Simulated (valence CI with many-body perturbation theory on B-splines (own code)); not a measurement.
## E1 line list for Es85+

Computed by configuration interaction combined with many-body perturbation theory (CI+MBPT): four valence electrons over a frozen Dirac-Fock core [Ne], a basis of 11 s, 11 p, 9 d, 7 f, 5 g, 2 h, 1 i functions for each j, with the one-electron correlation potential Σ1 (screened to all orders), the two-electron term Σ2, the three-electron term Σ3, Breit, model QED; selected single and double excitations, second order for the rest (own B-spline code, finite nucleus).

No measured spectrum was set against this ion. As an estimate, large intervals hold to a few tenths of a per cent, small ones and those within an open d or f shell to about a per cent.

Lines 51 to 100 of 275 in falling wavelength, among levels below 4127.5 eV, chosen from the strongest by gf and those to the six lowest levels. Wavelengths and rates use the calculated energies. Electric multipoles are in the length gauge, E1 and E2 with the static RPA response of the core. Weak lines are less certain than strong ones. Lines between different terms over intervals too small for the method are left out, as are lines whose strength nearly cancels. The highest levels of a list are the least certain.

Levels are named by their leading jj configuration (3d3/2^4 stands for four electrons in 3d with j = 3/2), which in mixed levels can hold well under half, so a name can repeat and another be missing. Letters in brackets count levels of one name in rising energy.

```csv
λ vac (Å),Upper,Lower,A (s⁻¹),S (a.u.)
40.16,(3s 3p1/2 3p3/2 3d5/2) J=3 [c],(3s^2 3p3/2 3d5/2) J=4,6.89e+10,1.54e-02
40.04,(3s 3p1/2 3d3/2^2) J=2 [a],(3s 3p1/2 3p3/2 3d3/2) J=3 [a],4.57e+10,7.24e-03
39.94,(3s 3p1/2^2 3p3/2) J=1,(3s^2 3p1/2 3p3/2) J=1,3.56e+10,3.36e-03
39.72,(3s 3p1/2 3p3/2 3d5/2) J=4 [c],(3s^2 3p3/2 3d5/2) J=4,3.79e+10,1.06e-02
39.40,(3s 3p1/2 3p3/2 3d3/2) J=2 [d],(3s^2 3p3/2 3d3/2) J=3,6.03e+10,9.10e-03
39.08,(3s 3p1/2 3d3/2^2) J=3,(3s 3p1/2 3p3/2 3d3/2) J=4,1.07e+11,2.20e-02
39.07,(3p1/2^2 3p3/2^2) J=2,(3s 3p1/2 3p3/2^2) J=3,1.41e+11,2.08e-02
38.91,(3s^2 3p1/2 3d3/2) J=2,(3s^2 3p1/2 3p3/2) J=1,6.20e+07,9.02e-06
38.89,(3p1/2^2 3p3/2 3d3/2) J=2,(3p1/2^2 3p3/2^2) J=2,3.99e+10,5.80e-03
38.19,(3p1/2^2 3p3/2 3d3/2) J=1,(3p1/2^2 3p3/2^2) J=2,1.49e+11,1.23e-02
38.05,(3s 3p1/2^2 3d3/2) J=1,(3s 3p1/2^2 3p3/2) J=2,1.50e+10,1.22e-03
36.76,(3s 3p1/2^2 3d3/2) J=2,(3s 3p1/2^2 3p3/2) J=2,1.60e+10,1.96e-03
36.27,(3p1/2^2 3p3/2 3d3/2) J=3,(3s 3p1/2 3p3/2 3d3/2) J=4,5.70e+10,9.40e-03
36.04,(3p1/2^2 3p3/2 3d3/2) J=2,(3s 3p1/2 3p3/2 3d3/2) J=3 [a],6.01e+10,6.94e-03
32.38,(3s^2 3p1/2 3d3/2) J=1,(3s^2 3p1/2 3p3/2) J=2,2.41e+10,1.21e-03
31.39,(3s^2 3p1/2 3d3/2) J=1,(3s^2 3p1/2 3p3/2) J=1,2.10e+09,9.61e-05
22.27,(3s 3p1/2 3p3/2 3d5/2) J=2 [b],(3s^2 3p3/2 3d3/2) J=2,9.85e+10,2.68e-03
21.96,(3s 3p1/2^2 3d5/2) J=2,(3s^2 3p1/2 3d3/2) J=1,1.73e+11,4.51e-03
21.71,(3s 3p1/2 3p3/2 3d5/2) J=4 [b],(3s^2 3p3/2 3d3/2) J=3,7.78e+10,3.53e-03
20.98,(3s 3p1/2 3p3/2 3d5/2) J=3 [d],(3s^2 3p3/2 3d3/2) J=2,6.97e+10,2.22e-03
20.76,(3s 3p1/2 3p3/2 3d5/2) J=1 [a],(3s 3p1/2 3p3/2^2) J=1 [b],1.83e+11,2.43e-03
20.01,(3s 3p1/2^2 3d5/2) J=3,(3s^2 3p1/2 3d3/2) J=2,2.08e+10,5.75e-04
19.98,(3s 3p1/2 3p3/2 3d5/2) J=1 [b],(3s 3p1/2 3p3/2^2) J=1 [b],1.75e+11,2.07e-03
19.61,(3s 3p1/2 3p3/2 3d5/2) J=2 [b],(3s 3p1/2 3p3/2^2) J=2 [b],3.86e+11,7.19e-03
19.38,(3s 3p1/2 3p3/2 3d5/2) J=1 [c],(3s 3p1/2 3p3/2^2) J=1 [b],4.45e+11,4.80e-03
19.36,(3s 3p1/2 3p3/2 3d5/2) J=3 [c],(3s 3p1/2 3p3/2^2) J=2 [b],2.40e+11,6.03e-03
19.35,(3s 3p1/2^2 3d5/2) J=2,(3s^2 3p1/2 3d3/2) J=2,6.37e+08,1.14e-05
19.33,(3s^2 3d3/2 3d5/2) J=3,(3s^2 3p3/2 3d3/2) J=2,1.28e+12,3.21e-02
19.33,(3s^2 3p3/2 3d5/2) J=2,(3s^2 3p3/2^2) J=2,9.33e+11,1.66e-02
19.31,(3s 3p1/2 3p3/2 3d5/2) J=1 [a],(3s 3p1/2 3p3/2^2) J=0,3.82e+11,4.08e-03
19.28,(3s 3p1/2 3p3/2 3d5/2) J=0,(3s 3p1/2 3p3/2^2) J=1 [b],1.48e+12,5.22e-03
19.17,(3s^2 3p1/2 3d5/2) J=2,(3s^2 3p1/2 3p3/2) J=2,1.87e+11,3.25e-03
19.10,(3s 3p1/2^2 3d5/2) J=2,(3s 3p1/2^2 3p3/2) J=1,8.79e+11,1.51e-02
19.10,(3s 3p1/2 3p3/2 3d5/2) J=3 [b],(3s 3p1/2 3p3/2^2) J=3,9.84e+11,2.37e-02
19.08,(3s 3p1/2 3p3/2 3d5/2) J=2 [a],(3s 3p1/2 3p3/2^2) J=2 [a],9.12e+11,1.56e-02
19.07,(3s^2 3p1/2 3d5/2) J=3,(3s^2 3p1/2 3p3/2) J=2,1.26e+12,3.01e-02
18.95,(3s^2 3d3/2 3d5/2) J=2,(3s^2 3p3/2 3d3/2) J=2,5.65e+11,9.48e-03
18.91,(3s 3p1/2 3p3/2 3d5/2) J=4 [b],(3s 3p1/2 3p3/2^2) J=3,8.39e+11,2.52e-02
18.91,(3s 3p1/2 3p3/2 3d5/2) J=2 [d],(3s 3p1/2 3p3/2^2) J=1 [b],1.63e+12,2.72e-02
18.90,(3s^2 3p3/2 3d5/2) J=1,(3s^2 3p3/2^2) J=0,1.48e+12,1.48e-02
18.87,(3s^2 3d3/2 3d5/2) J=2,(3s^2 3p3/2 3d3/2) J=1,1.02e+12,1.69e-02
18.82,(3s^2 3p1/2 3d5/2) J=2,(3s^2 3p1/2 3p3/2) J=1,1.39e+12,2.28e-02
18.80,(3s 3p1/2^2 3d5/2) J=3,(3s 3p1/2^2 3p3/2) J=2,1.18e+12,2.72e-02
18.78,(3s 3p1/2 3p3/2 3d5/2) J=2 [c],(3s 3p1/2 3p3/2^2) J=1 [a],1.41e+12,2.30e-02
18.75,(3s 3p1/2 3p3/2 3d5/2) J=2 [b],(3s 3p1/2 3p3/2^2) J=3,3.11e+11,5.07e-03
18.75,(3s^2 3d3/2 3d5/2) J=3,(3s^2 3p3/2 3d3/2) J=3,1.75e+11,3.99e-03
18.73,(3s 3p1/2 3p3/2 3d5/2) J=1 [c],(3s 3p1/2 3p3/2^2) J=1 [a],9.85e+11,9.58e-03
18.70,(3s 3p1/2 3p3/2 3d5/2) J=3 [a],(3s 3p1/2 3p3/2^2) J=2 [a],1.83e+12,4.14e-02
18.69,(3s^2 3d3/2 3d5/2) J=1,(3s^2 3p3/2 3d3/2) J=1,7.05e+11,6.81e-03
18.69,(3s^2 3d3/2 3d5/2) J=1,(3s^2 3p3/2 3d3/2) J=0,7.64e+11,7.38e-03
```

The calculation behind this took 3.5 min on one thread of Arm Neoverse V1. The host was shared, so the time is rough.
